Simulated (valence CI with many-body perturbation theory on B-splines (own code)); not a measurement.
**E1 line list for Sg XLIV**

Level of theory: configuration interaction combined with many-body perturbation theory (CI+MBPT): three valence electrons over a frozen Dirac-Fock core [Kr] 4d10 4f14, a basis of 11 s, 11 p, 9 d, 7 f, 5 g, 2 h, 1 i functions for each j, with the one-electron correlation potential Σ1 (screened to all orders), the two-electron term Σ2, the three-electron term Σ3, Breit, model QED; selected single and double excitations, second order for the rest (own B-spline code, finite nucleus).

No measured spectrum was set against this ion. As an estimate, large intervals hold to a few tenths of a per cent, small ones and those within an open d or f shell to about a per cent. The list stops below the first excitations out of the core. The start configuration was taken from a lighter ion of the sequence.

Lines 1 to 9 of 9 in falling wavelength, among levels below 2626700 cm⁻¹, chosen from the strongest by gf and those to the six lowest levels. Wavelengths and rates use the calculated energies. Electric multipoles are in the length gauge, E1 and E2 with the static RPA response of the core. Weak lines are less certain than strong ones. Lines between different terms over intervals too small for the method are left out, as are lines whose strength nearly cancels. The highest levels of a list are the least certain.

Levels are named by their leading jj configuration (3d3/2^4 stands for four electrons in 3d with j = 3/2), which in mixed levels can hold well under half, so a name can repeat and another be missing. Letters in brackets count levels of one name in rising energy.

| λ vac (nm) | Upper | Lower | A (s⁻¹) | log gf | Branch % |
| --- | --- | --- | --- | --- | --- |
| 14.14 | (5s 5p1/2 5p3/2) J=3/2 [a] | (5s^2 5p3/2) J=3/2 | 4.22e+09 | -1.30 | 14.4 |
| 13.90 | (5s^2 5p3/2) J=3/2 | (5s 5p1/2^2) J=1/2 | 7.03e+07 | -3.09 | 63.5 |
| 13.09 | (5s 5p1/2 5p3/2) J=5/2 | (5s^2 5p3/2) J=3/2 | 2.38e+10 | -0.44 | 100.0 |
| 12.53 | (5s 5p1/2^2) J=1/2 | (5s^2 5p1/2) J=1/2 | 5.41e+10 | -0.59 | 100.0 |
| 11.99 | (5s 5p1/2 5p3/2) J=3/2 [b] | (5s^2 5p3/2) J=3/2 | 3.37e+10 | -0.54 | 2.0 |
| 11.92 | (5s 5p1/2 5p3/2) J=1/2 | (5s^2 5p3/2) J=3/2 | 3.91e+10 | -0.78 | 1.6 |
| 4.495 | (5s 5p1/2 5p3/2) J=3/2 [a] | (5s^2 5p1/2) J=1/2 | 2.50e+10 | -1.52 | 85.5 |
| 4.253 | (5s 5p1/2 5p3/2) J=3/2 [b] | (5s^2 5p1/2) J=1/2 | 1.62e+12 | 0.25 | 98.0 |
| 4.243 | (5s 5p1/2 5p3/2) J=1/2 | (5s^2 5p1/2) J=1/2 | 2.45e+12 | 0.12 | 98.4 |

Q: How does gf follow from A for the line at 12.53 nm?

A: gf = 1.4992 × (2J+1)_upper × A / σ², with σ = 797840 cm⁻¹ and 2J+1 = 2: gf = 0.255.

Cost: the calculation behind this took 86 s on one thread of Arm Neoverse V1. The host was shared with other jobs, which can slow a run.
